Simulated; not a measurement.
Relaxing a trial structure of CHAl2F2

The starting geometry of this gas-phase doublet was optimised with GFN2-xTB.

```xyz
6

C    -2.0573    1.9664   -1.1340
Al   -1.6564    0.0441   -1.2162
Al   -1.2142    2.0538    0.5894
F    -2.3396   -1.2540   -1.9897
F    -0.2316   -0.3702   -0.4219
H    -3.1450    2.1381   -1.1722
```

Task: Predict what becomes of its bonds when it is optimised with r2SCAN-D4/def2-SVP.

Result: A new bond forms, giving a structure with F5 bridging Al3 and Al2, given below by its coordinates. Contacts that close: Al3–F5 (2.80 → 1.94 Å).

The energy falls by 0.52 eV over 14 steps:

```tsv
step	E − E(last) (eV)
1	0.516
2	0.402
4	0.323
5	0.241
7	0.084
8	0.071
10	0.007
11	0.001
13	0.000
14	0.000
```

Final geometry (Å):

```xyz
6

C    -2.3191    1.7387   -0.8761
Al   -1.8752    0.0174   -1.3138
Al   -0.8769    1.8011    0.2998
F    -2.0459   -1.4234   -2.1117
F    -0.4447   -0.0263   -0.1963
H    -3.0823    2.4708   -1.1467
```

The end wasn't checked by frequencies. Open shells are spin-unrestricted. Run with an electronic-structure code, 5.2 min on 1 thread of AMD EPYC (Zen 3) (shared host).
